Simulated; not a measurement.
Reactions of CH7NOSSi, SMILES `CO[SiH](N)S`.

Gas-phase electronic energies from the program, PBE0-D4/def2-TZVP geometries. CBS: MP2 limit from def2 TZ/QZ plus the TZ coupled-cluster correction, frozen cores. This one scheme is used for every species, atoms too. For atomizations the MP2-based limit and the directly extrapolated one differ by several kJ/mol either way, and by 10 to 25 for some Ge, Se and Sn compounds, so smaller differences from it don't rank the levels. Open shells (•) are unrestricted, without spin–orbit coupling. Spin–orbit coupling would lower the free atoms: a little for C, O, S, Si. def2 core potentials past Kr. Bonds to Nb are less sure, by a few kJ/mol each and by 10 to 20 or more in all where they break to atoms, as the def2 sets lack core-valence functions. One conformer a species, not always the lowest.

Question: Order these by ΔE at CCSD(T)/CBS, lowest first. (Estimate.)
A. `CO[SiH](N)S` → C• + 7 H• + N• + O• + S• + Si•
B. `CO[SiH](N)S` + H₂ → `CO[SiH2]S` + NH₃
C. `CO[SiH](N)S` → `NC(S)O[SiH3]`
D. `CO[SiH](N)S` → `OCN[SiH2]S`
E. `CO[SiH](N)S` + H₂O → `CO[SiH](N)O` + H₂S
F. `CO[SiH](N)S` + `[NH]=[Nb]([OH])([OH])[F]` → `C[O][Nb](=[NH])([OH])[F]` + `N[SiH](O)S`
G. `CO[SiH](N)S` + `O[Si](O)([SiH3])Cl` → `N[SiH](O)S` + `CO[Si](O)([SiH3])Cl`
H. `CO[SiH](N)S` + `C=C([SiH3])OC` → `CO[SiH]([SiH3])S` + `C=C(N)OC`

Answer: E (-0.46 eV), F (-0.10 eV), G (-0.01 eV), B (+0.55 eV), H (+0.97 eV), D (+1.54 eV), C (+2.30 eV), A (+44.73 eV).

Largest T1 diagnostic: 0.021, for `[NH]=[Nb]([OH])([OH])[F]`.

Wall times of runs on species here (2 to 13 atoms): PBE0-D4/def2-TZVP relaxation (17 runs), 0.15 s to 4.1 min each on 2 to 4 threads, plus one NVIDIA H100 GPU for 3 of the runs; PBE0-D4/def2-TZVP vibrational analysis (12 runs), 0.15 s to 10 min each on 2 to 4 threads, plus one NVIDIA H100 GPU for one of the runs. They ran on various AMD EPYC, Arm Neoverse and Intel Xeon processors (where recorded). Some hosts and some GPUs were shared with other jobs. The program was a development build.
